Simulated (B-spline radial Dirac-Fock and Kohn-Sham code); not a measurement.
Calculated with a radial atomic solver, using one-electron (LDA, Dirac) transition rates at Dirac-Fock energies. Free neutral atoms.

Q: Order these holes by fluorescence yield, smallest first.
A. Hg M4 (3d3/2)
B. In M4 (3d3/2)
C. At M5 (3d5/2)
D. Br K (1s)
E. Mn L2 (2p1/2)

A: B (0.000286), E (0.00411), A (0.0275), C (0.0330), D (0.623).
